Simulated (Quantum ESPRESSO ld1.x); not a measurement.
Question: These are the eigenvalues of the occupied orbitals of an atom or ion with whole-number occupations (hartree). All-electron calculation, scalar-relativistic Kohn-Sham, LDA (Slater exchange, Perdew-Wang correlation), spin-polarised, spherical densities, point nucleus. Program: ld1.x of Quantum ESPRESSO 7.5.

1s up: -5118.2350
1s down: -5118.2350
2s up: -984.9155
2s down: -984.9146
2p up: -793.6495
2p down: -793.6486
3s up: -254.3250
3s down: -254.3106
3p up: -202.1993
3p down: -202.1841
3d up: -162.3735
3d down: -162.3611
4s up: -67.4269
4s down: -67.4162
4p up: -50.4752
4p down: -50.4653
4d up: -35.3206
4d down: -35.3096
4f up: -19.8853
4f down: -19.8702
5s up: -15.4500
5s down: -15.4054
5p up: -10.0231
5p down: -9.9681
5d up: -4.8599
5d down: -4.7976
6s up: -2.1726
6s down: -2.1187
6p up: -0.9269
6p down: -0.8891
5f up: -0.1986
7s up: -0.1573
7s down: -0.1524
5f down: -0.1410

Which element is it, and in what charge state? The configuration may be excited. Open shells, if any, are filled with parallel spins first.

Answer: Z = 99, einsteinium, charge 0: Es in [Rn] 5f11 7s2. The list shows which subshells hold electrons but not how many an open one holds; the 1s level, -5118.2 hartree, gives Z - s = 101.2 by -(Z - s)^2/2, which with screening and relativity narrows Z to a few neighbours, and the depths of the outer levels then fix element, charge and occupations together.

The run behind this took 1.2 s (wall time) on one thread of Intel Xeon at 2.6 GHz. The host was shared with other jobs.
